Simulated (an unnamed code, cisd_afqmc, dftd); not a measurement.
System: AlH2F, charge 0, singlet. AlH2F (SMILES [F][AlH2]).
B3LYP-D3(BJ)/def2-TZVP minimum from the unnamed code:
```xyz
4

Al    -0.2391    -0.4810     0.1635
H      0.4988    -1.2982     1.2826
H     -1.5831    -0.8833    -0.5410
F      0.4658     0.9371    -0.3186
```
Charge 0, spin multiplicity 1.

Wanted: enthalpy of formation at 298 K (by atomisation, with harmonic B3LYP-D3(BJ) thermal terms and the atoms' measured values of the G2/97 table; no spin-orbit terms), in kcal/mol. UHF or UKS for unpaired electrons; spin-orbit terms are left out. Correlated methods leave the cores frozen. Rows without X2C or -DK are non-relativistic. The Monte Carlo rows (phaseless AFQMC, CISD trial, step 0.005/hartree) carry one-sigma bars that omit the constraint's bias. Outlying blocks are dropped, and bars are widened where a walk drifts. Over all cases where full CI ran beside it in this data, AFQMC minus full CI had a median of +0.1 mEh and passed +0.4 mEh in a tenth of the cases. CBS(X,Y): correlation extrapolated as X^-3, Hartree-Fock from the larger set (Q,5: extrapolated as (X+1)exp(-9√X)). A bracket is a step between two methods taken in the basis named. Functionals run without relativity, which enters their misses. Double hybrids freeze cores in their MP2 part. 'core' is core correlation in cc-pwCVTZ (1s frozen past Ne), 'X2C' scalar relativity in cc-pVTZ-DK, both at CCSD(T). Where a partner has so few electrons that a lower coupled-cluster level is exact, that level stands in.

| level | program | enthalpy of formation at 298 K (kcal/mol) | difference against the last row |
|---|---|---|---|
| PBE0/def2-TZVPD | unnamed code | -67.7 | 10.9 |
| CAM-B3LYP-D4/def2-TZVPD | unnamed code + dftd4 | -78.6 | 0.0 |
| wB97X-V/def2-TZVPD | unnamed code | -77.9 | 0.7 |
| B2PLYP-D3(BJ)/def2-TZVPD | unnamed code + dftd3 | -74.7 | 3.9 |
| B2PLYP/def2-TZVPD | unnamed code | -74.1 | 4.5 |
| B2GP-PLYP/def2-TZVPD | unnamed code | -73.9 | 4.7 |
| CCSD/cc-pV(Q+d)Z | unnamed code | -74.8 | 3.8 |
| CCSDT(Q)/cc-pV(D+d)Z | unnamed code | -53.9 | 24.7 |
| CCSDT(Q)/cc-pV(T+d)Z | unnamed code | -71.3 | 7.3 |
| CCSDT(Q)/cc-pV(Q+d)Z | unnamed code | -77.5 | 1.1 |
| AFQMC/CISD/cc-pV(D+d)Z | cisd_afqmc | -54.2 ± 0.3 | 24.4 |
| CCSD(T)/CBS(cc-pV(Q+d)Z,cc-pV(5+d)Z) + [CCSDT(Q) - CCSD(T)]/cc-pV(T+d)Z + core + X2C | unnamed code | -78.7 | -0.1 |
| CCSD(T)/CBS(cc-pV(Q+d)Z,cc-pV(5+d)Z) + [CCSDT(Q) - CCSD(T)]/cc-pV(Q+d)Z + [CCSDTQ - CCSDT(Q)]/cc-pV(D+d)Z + core + X2C | unnamed code | -78.6 | 0.0 |
